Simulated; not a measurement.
Reactions of `O[Si](O)(S)[TeH]`.

Gas-phase electronic energies from the program, PBE0-D4/def2-TZVP geometries. CBS: MP2 limit from def2 TZ/QZ plus the TZ coupled-cluster correction, frozen cores. This one scheme is used for every species, atoms too. Functionals use def2-TZVPP. B3LYP here is the variant with VWN-RPA as its local correlation; programs differ in this. Open shells (•) are unrestricted, without spin–orbit coupling. Spin–orbit coupling would lower the free atoms: a little for O, S, Si; strongly for Te. def2 core potentials past Kr. For Ge, Te outer-core shells are correlated without core-valence functions, so the limit isn't a true one: a few kJ/mol of doubt a bond, and 10 to 20 or more in all where bonds break to atoms. Scalar relativity is left out up to krypton. Each species was taken in one conformer, which may not be the lowest.

| reaction | ωB97X-V (kcal/mol) | B3LYP-D4 (kcal/mol) | MP2/CBS(def2) (kcal/mol) | HF/CBS(def2) (kcal/mol) |
| --- | --- | --- | --- | --- |
| `O[Si](O)(S)[TeH]` + `[NH2][GeH]([OH])[SH]` → `O[Si](O)(O)S` + `[NH2][GeH]([SH])[TeH]` | -20.1 | -21.5 | -20.6 | -24.0 |
| `O[Si](O)(S)[TeH]` + H₂O → `O[Si](O)(O)S` + H₂Te | -14.8 | -13.9 | -9.9 | -21.1 |
| `O[Si](O)(S)[TeH]` + `C=[CH][GeH3]` → `C=C[Si](O)(O)S` + `[GeH3][TeH]` | -7.0 | -7.5 | -5.1 | -10.1 |
| `O[Si](O)(S)[TeH]` + H₂ → `O[SiH](O)S` + H₂Te | 9.0 | 10.1 | 14.5 | 1.6 |
| `O[Si](O)(S)[TeH]` + `[OH][GeH3]` → `[OH][GeH2][TeH]` + `O[SiH](O)S` | -2.2 | -2.7 | -1.8 | -5.3 |
| `O[Si](O)(S)[TeH]` → 4 H• + 2 O• + S• + Si• + Te• | 738.7 | 729.3 | 762.5 | 498.3 |
| `O[Si](O)(S)[TeH]` + ethylene → `C=C[Si](O)(O)S` + H₂Te | 11.0 | 11.7 | 14.6 | 10.0 |
| `O[Si](O)(S)[TeH]` + `C[SiH]1[O][AlH]1` → `C[SiH]1[O][Al]1[TeH]` + `O[SiH](O)S` | -13.3 | -13.6 | -14.3 | -17.4 |
| `O[Si](O)(S)[TeH]` + `O=CO` → `O=C[TeH]` + `O[Si](O)(O)S` | -1.8 | -4.8 | -3.4 | -4.6 |
| `O[Si](O)(S)[TeH]` + H₂O → `O[Si](O)(O)[TeH]` + H₂S | -11.9 | -11.7 | -9.4 | -17.3 |

Task: Give the CCSD(T)/CBS values in the same order. (Best estimate.)

Result: the program gave: -20.8, -12.4, -6.0, 10.9, -2.3, 743.0, 12.6, -14.8, -4.6, -10.8 kcal/mol.

Largest T1 diagnostic: 0.016, for `O=C[TeH]`.

Wall-clock times of runs on species here (2 to 12 atoms): PBE0-D4/def2-TZVPP single point (20 runs), 0.05 to 5 s each on 2 to 4 threads, plus one NVIDIA H100 GPU for one of the runs; wB97X-V/def2-TZVPP single point (20 runs), 0.15 to 12 s each on 2 to 4 threads, plus one NVIDIA H100 GPU for one of the runs; PBE0-D4/def2-TZVP relaxation (20 runs), 0.15 to 80 s each on 2 to 4 threads, plus one NVIDIA H100 GPU for 2 of the runs; PBE0-D4/def2-TZVP vibrational analysis (17 runs), 0.15 s to 3.5 min each on 2 to 4 threads. They ran on various AMD EPYC, Arm Neoverse and Intel Xeon processors (where recorded). Some hosts and some GPUs were shared with other jobs. The program was a development build.
